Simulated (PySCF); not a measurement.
What binds to fluorosilane, and how strongly

Gas-phase complexes of fluorosilane, each in one structure from a short search with a few starts, optimised by PBE0-D3(BJ)/def2-SVPD or PBE0-D3(BJ)/def2-TZVPD; other ways of binding may lie lower. Energies in kcal/mol, wB97M-D3(BJ)/def2-TZVPD, counterpoise-corrected (PySCF): interaction is complex less parts frozen as they stand in it, binding adds what it costs to deform them. Contacts are written partner···fluorosilane; electrostatic, Pauli and orbital are terms of the uncorrected same energy, whose rest is dispersion or correlation.

2 other partners are left out, for which the search missed the form known or expected to bind best.

No frequency run checks that these structures are minima. 2 further partners within 0.25 kcal/mol of a listed one are not ranked.

Q: Order these partners of fluorosilane by binding energy, strongest first: methylamine, cyanide, bromide, hydrogen sulfide, dinitrogen.

A: cyanide (-26.6), bromide (-15.3), methylamine (-10.1), hydrogen sulfide (-2.1), dinitrogen (-0.8).
```csv
partner,contact,distance (Å),binding,interaction,electrostatic,Pauli,orbital
cyanide,N···Si,1.98,-26.6,-44.1,-95.6,118.9,-66.5
bromide,Br···Si,2.74,-15.3,-23.6,-42.8,50.4,-30.1
methylamine,N···Si,2.27,-10.1,-16.4,-47.0,60.9,-27.8
hydrogen sulfide,S···Si,3.76,-2.1,-2.1,-3.3,3.2,-0.9
dinitrogen,N···Si,3.53,-0.8,-0.8,-0.8,0.8,-0.2
```

Time and hardware: 7 timed runs behind this (inputs of 6 to 12 atoms) took 17 to 74 s of wall time each (median 32 s), on one thread of various AMD EPYC, Arm Neoverse and Intel Xeon processors. The hosts were shared, so the times are rough.
